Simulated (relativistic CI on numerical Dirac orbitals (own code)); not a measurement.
# Radial parameters of Fl⁶⁸⁺

Method of calculation: Dirac-Coulomb-Breit CI, separate exchange-only KLI orbitals for each configuration, QED by a radiative potential, unscaled Slater integrals (own radial code, finite nucleus).

Slater integrals F^k, G^k are unscaled and averaged over j, outside the closed core [Ar] 3d10; ζ comes from projecting the Hamiltonian with its Breit term on Σ l·s of the shell.

- 4s2.4p6.4d9.4f: ζ(4d) = 526280, F^2(4d,4f) = 428260, F^4(4d,4f) = 276800, G^1(4d,4f) = 409260, G^3(4d,4f) = 290490, G^5(4d,4f) = 215980, ζ(4f) = 119370 cm⁻¹; <r>(4d) = 0.2343, <r^2>(4d) = 0.06304, <r>(4f) = 0.2142, <r^2>(4f) = 0.05179 (bohr units).
- 4s2.4p5.4d10.4f: ζ(4p) = 5.2058e+06, F^2(4p,4f) = 439180, G^2(4p,4f) = 336440, G^4(4p,4f) = 249570, ζ(4f) = 119100 cm⁻¹; <r>(4p) = 0.2294, <r^2>(4p) = 0.06026, <r>(4f) = 0.2142, <r^2>(4f) = 0.05178 (bohr units).
- 4s.4p6.4d10.4f: G^3(4s,4f) = 328750, ζ(4f) = 120000 cm⁻¹; <r>(4s) = 0.2111, <r^2>(4s) = 0.05051, <r>(4f) = 0.2141, <r^2>(4f) = 0.05172 (bohr units).

Averages of the first 10 configurations, taken without configuration mixing, which lowers the lowest level and can move excited configurations by several eV; other configurations of the list can lie among them:

```csv
Configuration,Parity,States,Average energy above the lowest level (eV)
4s2.4p6.4d10,even,1,0.2
4s2.4p6.4d9.4f,odd,140,498.9
4s2.4p5.4d10.4f,even,84,1292.5
4s.4p6.4d10.4f,odd,28,2184.7
4s2.4p6.4d9.5s,even,20,1342.4
4s2.4p6.4d9.5p,odd,60,1732.9
4s2.4p6.4d9.5d,even,100,2085.0
4s2.4p5.4d10.5s,odd,12,2137.9
4p6.4d10.4f2,even,91,4374.7
4p6.4d9.4f3,odd,3640,4874.8
```

Timing: the run behind this needed 3.2 s on one thread of Arm Neoverse N1. The host was shared with other jobs, which can slow a run.
